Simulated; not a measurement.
A nudged elastic band was laid between two geometries of ClH3O2Si + H2 (9 atoms, charge 0, multiplicity 1).

The calculation used an electronic-structure code, RKS PBE0-D4/6-31G*.

```json
{"movable images": "7", "climbing image": "yes", "spring": "5.0 eV/Å²", "optimiser": "quadratic models (default)", "start path": "through a guess of the saddle point", "force threshold": "0.03 eV/Å", "iteration limit": "60", "end points": "relaxed"}
```

Image 0:

```xyz
9
Properties=species:S:1:pos:R:3
Si -0.372 0.345 -0.237
O 0.054 -0.080 1.286
H -0.654 -0.111 1.941
H 0.884 0.554 -0.975
O -1.364 1.656 -0.181
H -2.053 1.710 -0.854
Cl -1.412 -1.164 -1.199
H 1.660 -2.899 2.161
H 1.348 -2.258 1.948
```

Image 8:

```xyz
9
Properties=species:S:1:pos:R:3
Si -0.141 -0.528 -0.276
O 0.796 -0.045 1.845
H 0.128 0.633 2.036
H 1.113 0.131 -0.688
O -1.267 0.452 0.482
H -2.013 0.668 -0.092
Cl -1.084 -0.890 -2.133
H -0.031 -1.899 0.266
H 0.590 -0.772 2.449
```

Task: What changes between the two ends?

Result: Bonds broken: Si1–O2, H8–H9. Bonds formed: Si1–H8, O2–H9. ClH3O2Si + H2 becomes ClH3OSi + H2O.

Task: Give the energies along the band, and the barrier.

Result: The run converged. The highest image is number 5 of 0 to 8, 221.5 kJ/mol above the first end and 157.9 kJ/mol above the last; the last end lies 63.6 kJ/mol above the first. Neighbouring images differ by up to 1.3 eV, so the band resolves the path poorly. A vibrational analysis at the climbing image gives one clearly imaginary mode, 1347i cm⁻¹: a first-order saddle point. The orbitals stay closed-shell, which can raise the energy where a bond breaks towards radicals; this wasn't checked here.

| image | path coordinate (Å) | energy (kJ/mol) | Si1–O2 (Å) | H8–H9 (Å) | Si1–H8 (Å) |
| --- | --- | --- | --- | --- | --- |
| 0 | 0.00 | 0.0 | 1.64 | 0.74 | 4.52 |
| 1 | 0.91 | -0.1 | 1.64 | 0.74 | 4.28 |
| 2 | 1.83 | 1.4 | 1.64 | 0.74 | 3.94 |
| 3 | 2.74 | 18.5 | 1.64 | 0.74 | 3.21 |
| 4 | 3.65 | 92.2 | 1.66 | 0.75 | 2.47 |
| 5 | 4.56 | 221.5 | 1.83 | 0.96 | 1.72 |
| 6 | 5.13 | 118.0 | 2.07 | 1.50 | 1.53 |
| 7 | 5.70 | 71.9 | 2.25 | 2.04 | 1.49 |
| 8 | 6.27 | 63.6 | 2.37 | 2.53 | 1.48 |

Task: What is the geometry of the highest image?

Result: 
```xyz
9
Properties=species:S:1:pos:R:3
Si 0.006 -0.215 0.028
O 0.550 0.018 1.761
H -0.127 0.471 2.291
H 1.272 0.206 -0.595
O -1.273 0.810 0.283
H -1.929 0.786 -0.427
Cl -0.820 -1.296 -1.626
H 0.108 -1.794 0.707
H 0.305 -1.236 1.468
```

Time of the run: 13 min on 1 thread of Arm Neoverse V1, on a shared host, peak memory 0.16 GiB.
